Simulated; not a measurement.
## Nudged elastic band run: Cl₄H₂Si

Input file:

```yaml
crystal:
  periodic: [false, false, false]
  atoms:
    - { symbol: Si, position_ang: [-0.587175, -0.518974, -0.549201] }
    - { symbol: H, position_ang: [0.737369, -0.434872, -1.185461] }
    - { symbol: Cl, position_ang: [-1.677345, -2.032378, -1.396763] }
    - { symbol: Cl, position_ang: [-0.359917, -0.946586, 1.460632] }
    - { symbol: Cl, position_ang: [-1.607362, 1.241995, -0.738847] }
    - { symbol: H, position_ang: [1.458255, 0.928963, 1.604748] }
    - { symbol: Cl, position_ang: [2.036177, 1.761752, 0.804892] }
basis:
  gaussian: { orbitals: def2-SVP }
hamiltonian:
  xc: r2scan
neb:
  order_check: false
  images: 7
  f_tol: 0.05
  max_iterations: 60
  final_atoms:
    - { symbol: Si, position_ang: [-0.96746786, 0.40992405, -0.16052835] }
    - { symbol: H, position_ang: [2.29396353, -1.38441598, 0.41899646] }
    - { symbol: Cl, position_ang: [-0.56054474, -0.89917902, -1.67103605] }
    - { symbol: Cl, position_ang: [-0.97637015, -0.58295949, 1.62133749] }
    - { symbol: Cl, position_ang: [-2.79747933, 1.25696342, -0.47301242] }
    - { symbol: H, position_ang: [2.55225832, -0.67228902, 0.38547352] }
    - { symbol: Cl, position_ang: [0.45564222, 1.87185605, -0.12123064] }
  initial_path:
    images:
      - { positions_ang: [[-0.587175, -0.518974, -0.549201], [0.737369, -0.434872, -1.185461], [-1.677345, -2.032378, -1.396763], [-0.359917, -0.946586, 1.460632], [-1.607362, 1.241995, -0.738847], [1.458255, 0.928963, 1.604748], [2.036177, 1.761752, 0.804892]] }
      - { positions_ang: [[-0.57496515, -0.41347292, -0.42716191], [0.84801907, -0.52941709, -0.84176812], [-1.40188586, -1.81444983, -1.49075215], [-0.5155237, -0.93180846, 1.52991729], [-1.70698916, 1.25085119, -0.64051371], [1.52340045, 0.6973381, 1.25445361], [1.82794634, 1.74085902, 0.61582499]] }
      - { positions_ang: [[-0.56275529, -0.30797184, -0.30512282], [0.95866914, -0.62396218, -0.49807524], [-1.12642672, -1.59652167, -1.5847413], [-0.67113039, -0.91703093, 1.59920258], [-1.80661631, 1.25970737, -0.54218042], [1.58854589, 0.4657132, 0.90415922], [1.61971569, 1.71996605, 0.42675798]] }
      - { positions_ang: [[-0.55054544, -0.20247077, -0.18308373], [1.06931921, -0.71850727, -0.15438236], [-0.85096758, -1.3785935, -1.67873044], [-0.82673709, -0.90225339, 1.66848786], [-1.90624347, 1.26856356, -0.44384712], [1.65369134, 0.2340883, 0.55386482], [1.41148503, 1.69907307, 0.23769097]] }
      - { positions_ang: [[-0.53833559, -0.09696969, -0.06104464], [1.17996928, -0.81305236, 0.18931052], [-0.57550844, -1.16066533, -1.77271959], [-0.98234378, -0.88747586, 1.73777315], [-2.00587063, 1.27741974, -0.34551383], [1.71883679, 0.0024634, 0.20357043], [1.20325437, 1.67818009, 0.04862396]] }
      - { positions_ang: [[-0.64561866, 0.02975375, -0.08591557], [1.45846784, -0.95589327, 0.24673201], [-0.57176752, -1.09529375, -1.74729871], [-0.98085037, -0.81134676, 1.70866424], [-2.2037728, 1.27230566, -0.37738848], [1.92719217, -0.1662247, 0.2490462], [1.01635134, 1.72659908, 0.00616031]] }
      - { positions_ang: [[-0.75290172, 0.15647718, -0.1107865], [1.73696641, -1.09873417, 0.30415349], [-0.56802659, -1.02992218, -1.72187782], [-0.97935696, -0.73521767, 1.67955532], [-2.40167498, 1.26719158, -0.40926313], [2.13554755, -0.33491281, 0.29452197], [0.8294483, 1.77501807, -0.03630334]] }
      - { positions_ang: [[-0.86018479, 0.28320061, -0.13565743], [2.01546497, -1.24157507, 0.36157498], [-0.56428567, -0.9645506, -1.69645694], [-0.97786355, -0.65908858, 1.65044641], [-2.59957716, 1.2620775, -0.44113778], [2.34390294, -0.50360091, 0.33999774], [0.64254526, 1.82343706, -0.07876699]] }
      - { positions_ang: [[-0.96746786, 0.40992405, -0.16052835], [2.29396353, -1.38441598, 0.41899646], [-0.56054474, -0.89917902, -1.67103605], [-0.97637015, -0.58295949, 1.62133749], [-2.79747933, 1.25696342, -0.47301242], [2.55225832, -0.67228902, 0.38547352], [0.45564222, 1.87185605, -0.12123064]] }
```

Command:

```bash
$ dft run input.yaml --threads 2 --pin off --max-ram 3072MiB --backend cpu --events-out ev --progress --plain --runs-dir out
```

Output, in part (warnings, iteration lines, the closing report on the highest movable image, with atoms numbered from 0):

```
NEB end point (image 0): max|allowed force component| = 2.427e-2 eV/Å (the criterion of neb.relax_end_points is 1.000e-2)
NEB end point (image 8): max|allowed force component| = 1.233e-2 eV/Å (the criterion of neb.relax_end_points is 1.000e-2)
NEB iter   1: max|band force component| = 3.121e0 eV/Å  barrier→ = 2.4035 eV  barrier← = 3.0036 eV  Δτ_max = 0.2000 Å  (230 SCF iters)
NEB iter   2: max|band force component| = 1.626e0 eV/Å  barrier→ = 1.6189 eV  barrier← = 2.2191 eV  Δτ_max = 0.2000 Å  (227 SCF iters)
NEB iter   3: max|band force component| = 2.567e0 eV/Å  barrier→ = 1.8507 eV  barrier← = 2.4508 eV  Δτ_max = 0.1012 Å  (208 SCF iters)
NEB iter   4: max|band force component| = 9.985e-1 eV/Å  barrier→ = 1.8296 eV  barrier← = 2.4298 eV  Δτ_max = 0.2000 Å  (199 SCF iters)
NEB iter   5: max|band force component| = 2.594e0 eV/Å  barrier→ = 1.6329 eV  barrier← = 2.2331 eV  Δτ_max = 0.0997 Å  (206 SCF iters)
NEB iter   6: max|band force component| = 5.385e-1 eV/Å  barrier→ = 1.5647 eV  barrier← = 2.1649 eV  Δτ_max = 0.1070 Å  (199 SCF iters)
NEB iter   7: max|band force component| = 7.997e-1 eV/Å  barrier→ = 1.4044 eV  barrier← = 2.0045 eV  Δτ_max = 0.0539 Å  (197 SCF iters)
NEB iter   8: max|band force component| = 1.111e0 eV/Å  barrier→ = 1.3581 eV  barrier← = 1.9582 eV  CI = image 4  Δτ_max = 0.1096 Å  (201 SCF iters)
NEB iter   9: max|band force component| = 6.912e-1 eV/Å  barrier→ = 1.5736 eV  barrier← = 2.1737 eV  CI = image 4  Δτ_max = 0.2000 Å  (197 SCF iters)
NEB iter  10: max|band force component| = 6.439e-1 eV/Å  barrier→ = 1.8227 eV  barrier← = 2.4228 eV  CI = image 4  Δτ_max = 0.0985 Å  (202 SCF iters)
NEB iter  11: max|band force component| = 2.081e-1 eV/Å  barrier→ = 1.7752 eV  barrier← = 2.3753 eV  CI = image 4  Δτ_max = 0.0388 Å  (201 SCF iters)
NEB iter  12: max|band force component| = 1.581e-1 eV/Å  barrier→ = 1.7731 eV  barrier← = 2.3732 eV  CI = image 4  Δτ_max = 0.0755 Å  (197 SCF iters)
NEB iter  13: max|band force component| = 1.089e0 eV/Å  barrier→ = 1.7714 eV  barrier← = 2.3715 eV  CI = image 4  Δτ_max = 0.0379 Å  (195 SCF iters)
NEB iter  14: max|band force component| = 1.553e-1 eV/Å  barrier→ = 1.7705 eV  barrier← = 2.3706 eV  CI = image 4  Δτ_max = 0.0697 Å  (194 SCF iters)
NEB iter  15: max|band force component| = 1.041e-1 eV/Å  barrier→ = 1.7698 eV  barrier← = 2.3699 eV  CI = image 4  Δτ_max = 0.0598 Å  (189 SCF iters)
NEB iter  16: max|band force component| = 7.512e-2 eV/Å  barrier→ = 1.7688 eV  barrier← = 2.3689 eV  CI = image 4  Δτ_max = 0.0300 Å  (201 SCF iters)
NEB iter  17: max|band force component| = 5.996e-2 eV/Å  barrier→ = 1.7672 eV  barrier← = 2.3674 eV  CI = image 4  Δτ_max = 0.0300 Å  (199 SCF iters)
NEB iter  18: max|band force component| = 6.344e-2 eV/Å  barrier→ = 1.7653 eV  barrier← = 2.3654 eV  CI = image 4  Δτ_max = 0.0150 Å  (198 SCF iters)
NEB iter  19: max|band force component| = 4.037e-2 eV/Å  barrier→ = 1.7644 eV  barrier← = 2.3645 eV  CI = image 4  Δτ_max = 0.0299 Å  (205 SCF iters)
NEB iter  20: max|band force component| = 7.041e-2 eV/Å  barrier→ = 1.7624 eV  barrier← = 2.3626 eV  CI = image 4  Δτ_max = 0.0300 Å  (29 SCF iters)
NEB iter  21: max|band force component| = 6.644e-2 eV/Å  barrier→ = 1.7607 eV  barrier← = 2.3609 eV  CI = image 4  Δτ_max = 0.0600 Å  (199 SCF iters)
NEB iter  22: max|band force component| = 5.918e-2 eV/Å  barrier→ = 1.7589 eV  barrier← = 2.3590 eV  CI = image 4  Δτ_max = 0.0406 Å  (199 SCF iters)
NEB iter  23: max|band force component| = 6.114e-2 eV/Å  barrier→ = 1.7571 eV  barrier← = 2.3573 eV  CI = image 4  Δτ_max = 0.0203 Å  (198 SCF iters)
NEB iter  24: max|band force component| = 4.654e-2 eV/Å  barrier→ = 1.7560 eV  barrier← = 2.3561 eV  CI = image 4  Δτ_max = 0.0204 Å  (194 SCF iters)
NEB iter  25: max|band force component| = 4.804e-2 eV/Å  barrier→ = 1.7547 eV  barrier← = 2.3549 eV  CI = image 4  Δτ_max = 0.0250 Å  (31 SCF iters)
NEB iter  26: max|band force component| = 9.772e-2 eV/Å  barrier→ = 1.7531 eV  barrier← = 2.3532 eV  CI = image 4  Δτ_max = 0.0125 Å  (30 SCF iters)
NEB iter  27: max|band force component| = 9.168e-2 eV/Å  barrier→ = 1.7526 eV  barrier← = 2.3527 eV  CI = image 4  Δτ_max = 0.0251 Å  (188 SCF iters)
NEB iter  28: max|band force component| = 8.833e-2 eV/Å  barrier→ = 1.7516 eV  barrier← = 2.3518 eV  CI = image 4  Δτ_max = 0.0251 Å  (193 SCF iters)
NEB iter  29: max|band force component| = 7.967e-2 eV/Å  barrier→ = 1.7508 eV  barrier← = 2.3510 eV  CI = image 4  Δτ_max = 0.0251 Å  (194 SCF iters)
NEB iter  30: max|band force component| = 7.198e-2 eV/Å  barrier→ = 1.7500 eV  barrier← = 2.3501 eV  CI = image 4  Δτ_max = 0.0251 Å  (193 SCF iters)
NEB iter  31: max|band force component| = 7.108e-2 eV/Å  barrier→ = 1.7492 eV  barrier← = 2.3493 eV  CI = image 4  Δτ_max = 0.0251 Å  (196 SCF iters)
NEB iter  32: max|band force component| = 8.462e-2 eV/Å  barrier→ = 1.7483 eV  barrier← = 2.3484 eV  CI = image 4  Δτ_max = 0.0501 Å  (193 SCF iters)
NEB iter  33: max|band force component| = 7.816e-2 eV/Å  barrier→ = 1.7478 eV  barrier← = 2.3479 eV  CI = image 4  Δτ_max = 0.1003 Å  (194 SCF iters)
NEB iter  34: max|band force component| = 1.091e-1 eV/Å  barrier→ = 1.7470 eV  barrier← = 2.3471 eV  CI = image 4  Δτ_max = 0.0997 Å  (191 SCF iters)
NEB iter  35: max|band force component| = 5.959e-2 eV/Å  barrier→ = 1.7466 eV  barrier← = 2.3467 eV  CI = image 4  Δτ_max = 0.0776 Å  (188 SCF iters)
NEB iter  36: max|band force component| = 5.054e-2 eV/Å  barrier→ = 1.7463 eV  barrier← = 2.3465 eV  CI = image 4  Δτ_max = 0.0248 Å  (186 SCF iters)
NEB iter  37: max|band force component| = 4.212e-2 eV/Å  barrier→ = 1.7462 eV  barrier← = 2.3463 eV  CI = image 4  Δτ_max = 0.0000 Å  (373 SCF iters)
Total energy: -57981.34395311 eV, -2130.7750891102 hartree
Atom 0 at    -0.381937    -0.103366    -0.028793 Å, force     0.002767     0.001960     0.000501 eV/Å
Atom 1 at     1.159521    -0.505864    -0.549932 Å, force    -0.003102     0.006572    -0.007405 eV/Å
Atom 2 at    -0.873615    -1.676861    -1.324055 Å, force    -0.001132    -0.004292     0.000572 eV/Å
Atom 3 at    -0.859346    -0.878619     1.799028 Å, force    -0.005324    -0.002146     0.006396 eV/Å
Atom 4 at    -1.561014     1.381751    -0.805742 Å, force     0.006783    -0.002383    -0.001173 eV/Å
Atom 5 at     1.413479     0.241384    -0.036144 Å, force     0.000326     0.001021    -0.001645 eV/Å
Atom 6 at     1.102913     1.541475     0.945639 Å, force    -0.000317    -0.000732     0.002754 eV/Å
Dipole moment:     0.194968    -0.113678    -0.108684 e Å
```

The forces met the threshold. The band force fell under the threshold earlier too, but the program's further tests of the path sent the band on. Neighbouring images differ by up to 1.3 eV, so the band resolves the path poorly. A vibrational analysis at the climbing image gives one clearly imaginary mode, 802i cm⁻¹: a first-order saddle point. The orbitals stay closed-shell, which can raise the energy where a bond breaks towards radicals; this wasn't checked here.

Final band (atoms are numbered from 1 in the order of the input):

```csv
image,path coordinate (Å),energy (eV),Si1–H2 (Å),H6–Cl7 (Å),Si1–Cl7 (Å)
0,0.00,0.00,1.47,1.29,3.73
1,0.84,0.04,1.47,1.29,3.69
2,1.68,0.11,1.48,1.29,3.61
3,2.51,0.47,1.50,1.31,3.09
4,3.35,1.75,1.68,1.66,2.42
5,4.39,0.49,2.47,2.19,2.10
6,5.43,-0.41,3.26,2.58,2.04
7,6.47,-0.59,3.87,3.16,2.04
8,7.51,-0.60,3.77,3.34,2.04
```

The run took 15 min on 2 threads of Intel(R) Xeon(R) Platinum 8488C (Sapphire Rapids), with other jobs on the host, peak memory 0.19 GiB.
